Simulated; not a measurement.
`[CH3][Al]([CH3])[OH]` + `N=C=O` → `[CH3][Al]([CH3])[N]=C=O` + H₂O at 298.15 K and 1 bar (ligand exchange at the Al–O bond).

Isolated molecules relaxed with PBE0-D4/def2-TZVP; ΔE leaves out vibrations. CCSD(T)/CBS is the MP2 limit (def2-TZVPP, def2-QZVPP) plus CCSD(T) − MP2 in def2-TZVPP, frozen cores. This one scheme is used for every species. Each species was taken in one conformer, which may not be the lowest.

```tsv
species	CCSD(T)/CBS energy (Eh)	H − E (kJ/mol)	S (J/(mol·K))
`[CH3][Al]([CH3])[OH]`	-397.58789	244.7	364.6
`N=C=O`	-168.51995	67.5	238.3
`[CH3][Al]([CH3])[N]=C=O`	-489.73458	249.3	413.7
H₂O	-76.37941	66.4	188.7
```

H − E and S are ideal-gas, rigid-rotor, harmonic terms from PBE0-D4/def2-TZVP, for one conformer and one mirror image of each species. 1 Eh = 2625.50 kJ/mol, R = 8.31446 J/(mol·K).

Question: By hand: ΔE, ΔH, ΔS and ΔG.

Answer: ΔE = (-489.73458) + (-76.37941) − (-397.58789) − (-168.51995) = -0.00615 Eh = -16.1 kJ/mol. Δ(H − E) = 249.3 + 66.4 − 244.7 − 67.5 = 3.5, so ΔH = -12.6 kJ/mol. ΔS = 413.7 + 188.7 − 364.6 − 238.3 = -0.5 J/(mol·K). ΔG = -12.6 − 298.15 × (-0.5)/1000 = -12.5 kJ/mol.

Question: By hand: the equilibrium constant, and the temperature at which ΔG would vanish if ΔH and ΔS stayed fixed.

Answer: log₁₀ K = −ΔG/(RT ln 10) = 2.2. ΔG = 0 at ΔH/ΔS = 25200 K, far beyond where these terms or the molecules hold.

The number of gas molecules stays the same, so ΔS is small and ΔH decides. A doubt of 5 kJ/mol in ΔE shifts log₁₀ K by 0.9 here. Other conformers and mirror images would add mixing entropy, several J/(mol·K) or more a flexible species. Modes under 60 cm⁻¹, often nearly free rotors, make the harmonic entropy too high. These are equilibria of isolated gas molecules and say nothing of rates. Largest T1 diagnostic: 0.018 (customary marks: 0.02 for closed shells, 0.045 for open ones).

Wall times of runs on species here (3 to 12 atoms): PBE0-D4/def2-TZVPP single point (4 runs), 0.2 to 6.5 s each on 2 to 4 threads; CCSD(T)/def2-QZVPP single point (2 runs), 1.4 to 28 s each on 2 threads; PBE0-D4/def2-TZVP relaxation (4 runs), 0.8 s to 1.9 min each on 2 to 4 threads; MP2/def2-QZVPP single point (2 runs), 22 to 44 s each on 2 to 4 threads; PBE0-D4/def2-TZVP vibrational analysis (4 runs), 0.8 s to 4.7 min each on 2 to 4 threads; CCSD(T)/def2-TZVPP single point (4 runs), 0.3 s to 3.5 min each on 2 to 4 threads. The processor wasn't recorded. The program was a development build.
